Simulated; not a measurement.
# Cost against result

Saddle point of CH₇NOSi, closed shell (CH₇NOSi ([CH3][O][SiH2][NH2]) → CH₄OSi ([CH2]1[O][SiH2]1) + NH₃; bonds formed: Si1–C4, N2–H5; bonds broken: Si1–N2, C4–H5), PBE0-D4/def2-TZVP structure:

```xyz
11
angstrom
Si -0.8682 0.4119 -0.1546
N 0.8600 0.6626 -0.8614
O -1.1763 -1.1460 0.1629
C 0.0624 -1.0491 1.0153
H 1.0791 0.0086 0.0267
H -1.0076 1.4749 0.8691
H -1.7050 0.8147 -1.3297
H 1.2531 1.5953 -0.8060
H 1.0490 0.2485 -1.7677
H 0.6834 -1.9193 0.7790
H -0.2299 -1.1021 2.0664
```

Barriers are electronic and count from the start structure reached by relaxing down the imaginary mode.

Basis: as named in each row; cores frozen in the correlated methods. B3LYP uses VWN-RPA correlation. Extrapolation: Hartree–Fock as exp(−7.88 √X), correlation as X^−2.97.

Times are rough, for one single point on 4 threads of a shared host (Arm Neoverse V2).

The estimate by CCSD(T) at an estimated basis limit (MP2 extrapolated from triple and quadruple zeta, plus CCSD(T) − MP2 in triple zeta) is 72.66 kcal/mol.

```csv
method,basis,time (s),barrier (kcal/mol),method less estimate
HF,STO-3G,under 1,111.33,38.67
PBE-D4,STO-3G,under 1,66.30,-6.35
SPW92,def2-SVP,under 1,60.52,-12.14
B3LYP-D4,6-31G,under 1,78.86,6.20
PBE-D4,def2-SVP,under 1,64.15,-8.50
PBE0-D4,def2-SVP,under 1,69.77,-2.88
SPW92,def2-TZVPP,under 1,60.67,-11.99
PBE-D4,def2-TZVPP,1,63.84,-8.81
BLYP-D4,def2-TZVPP,1,69.01,-3.65
BHLYP-D4,def2-TZVPP,2,78.91,6.25
B3LYP-D4,def2-TZVPP,2,72.90,0.24
PBE0-D4,def2-TZVPP,2,68.91,-3.75
CAM-B3LYP-D4,def2-TZVPP,2,74.75,2.10
CCSD(T),def2-SVP,2,75.91,3.25
wB97M-V,def2-SVP,2,71.68,-0.97
r2SCAN-D4,def2-TZVPP,2,68.44,-4.21
r2SCAN0-D4,def2-TZVPP,3,71.81,-0.85
PBE-QIDH,def2-TZVPP,3,72.02,-0.64
RPA on PBE,def2-TZVPP,3,71.33,-1.33
B2PLYP,def2-TZVPP,3,73.38,0.72
wB97X-V,def2-TZVPP,5,72.84,0.18
B97M-V,def2-TZVPP,6,70.95,-1.70
wB97M-V,def2-TZVPP,6,71.31,-1.34
MP2,def2-QZVPP,14,71.78,-0.88
CCSD(T),def2-TZVPP,64,72.47,-0.19
```

All methods are single points on the PBE0-D4 structures.

The T1 diagnostic stays at or below 0.013.

Labels in which every atom is bracketed show which atoms are joined, not bond orders.
